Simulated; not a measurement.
No XLVIII, 55 electrons, occupied as [Kr] 4d10 4f9.

All-electron calculation, non-relativistic Kohn-Sham, PBE, spin-polarised, spherical densities, point nucleus; open shells are filled with parallel spins first (spin-orbit coupling, left out, can overturn this in heavy ions); relativity is left out, which matters for an element this heavy. Program: a radial shooting solver on a logarithmic mesh with Libxc functionals.

Energy parts (eV):
total: -855962.12
kinetic: 855867.17
electron-nucleus: -1915189.30
Hartree: 215179.17
exchange-correlation: -11819.16

Orbitals (lengths in bohr, moments of r in powers of bohr):
orbital,occ.,eigenvalue (eV),<r>,<r^4>
1s up,1,-126447.9,0.01481,2.161e-07
1s down,1,-126447.9,0.01481,2.161e-07
2s up,1,-24009.17,0.06174,0.00003319
2s down,1,-24008.33,0.06174,0.00003318
2p up,3,-23370.86,0.05200,0.00002044
2p down,3,-23370.38,0.05200,0.00002043
3s up,1,-7665.968,0.1518,0.001009
3s down,1,-7654.138,0.1517,0.001007
3p up,3,-7350.082,0.1435,0.0008642
3p down,3,-7339.413,0.1434,0.0008620
3d up,5,-6762.076,0.1238,0.0005369
3d down,5,-6754.536,0.1237,0.0005348
4s up,1,-3293.529,0.3073,0.01555
4s down,1,-3283.865,0.3076,0.01562
4p up,3,-3142.578,0.3036,0.01527
4p down,3,-3132.727,0.3040,0.01535
4d up,5,-2863.814,0.2929,0.01411
4d down,5,-2853.204,0.2934,0.01421
4f up,7,-2487.889,0.2675,0.01056
4f down,2,-2474.719,0.2681,0.01068

The highest occupied level is 4f down at -2474.7 eV. For comparison, the ionisation energy in NIST's Atomic Spectra Database is 2380 eV (theoretical). In exact Kohn-Sham theory the highest level is minus the ionisation energy, but local and semilocal functionals leave it too shallow, through self-interaction and a potential that decays too fast; potentials with the right tail come closer. Summed over all electrons, <r^2> = 2.954 bohr^2, which gives a Langevin (diamagnetic) susceptibility term of -2.34 x 10^-6 cm^3/mol. Virial ratio -V/T = 2.00011. The electron density at the nucleus is 7.678e+05 e/bohr^3.

Cost: the calculation behind this needed 0.15 s of wall time on one thread (processor not recorded).
